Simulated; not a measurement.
The protactinium ion Pa11+, configuration [Hg] (the NIST ground configuration).

Calculated with a radial shooting solver on a logarithmic mesh with Libxc functionals: scalar-relativistic Kohn-Sham, r2SCAN, spin-polarised, spherical densities, finite nucleus; meta-GGA in the generalised Kohn-Sham scheme; Fermi nuclear charge, rms radius 5.6995 fm.

Energy parts (hartree):
| part | energy |
|---|---|
| total | -27165.5041 |
| kinetic | 31773.8894 |
| electron-nucleus | -68141.4930 |
| Hartree | 9659.6556 |
| exchange-correlation | -457.5560 |

Orbitals (lengths in bohr, moments of r in powers of bohr):
orbital  occ.  eigenvalue (hartree)      <r>      <r^2>   <1/r>       <r^4>
1s          2             -4159.202  0.01388  0.0002702   120.2   2.079e-07
2s          2             -780.5350  0.05826   0.004040   28.35  0.00002861
2p          6             -652.1125  0.05413   0.003592   23.82  0.00002576
3s          2             -201.2218   0.1502    0.02584   10.47    0.001008
3p          6             -165.3330   0.1542    0.02760   9.191    0.001194
3d         10             -133.5107   0.1403    0.02300   8.529   0.0009228
4s          2             -55.52552   0.3257     0.1196   4.560     0.02046
4p          6             -43.74620   0.3500     0.1391   4.030     0.02821
4d         10             -31.62207   0.3637     0.1522   3.638     0.03570
4f         14             -18.73159   0.3616     0.1532   3.291     0.04207
5s          2             -16.66278   0.6807     0.5172   2.045      0.3735
5p          6             -13.01958   0.7611     0.6485   1.779      0.5948
5d         10              -9.04333   0.8786     0.8711   1.501       1.110
6s          2              -6.70906    1.350      2.018  0.9929       5.513

The highest occupied level is 6s at -182.56 eV. The density falls to 0.001 e/bohr^3 at r = 2.48 bohr. For comparison, the ionisation energy in NIST's Atomic Spectra Database is 187 eV (theoretical). In exact Kohn-Sham theory the highest level is minus the ionisation energy, but local and semilocal functionals leave it too shallow, through self-interaction and a potential that decays too fast; potentials with the right tail come closer.

Beside tabulated values, note that scalar-relativistic runs lack spin-orbit coupling.

Time and hardware: the run behind this took 0.26 s on one thread (processor not recorded).
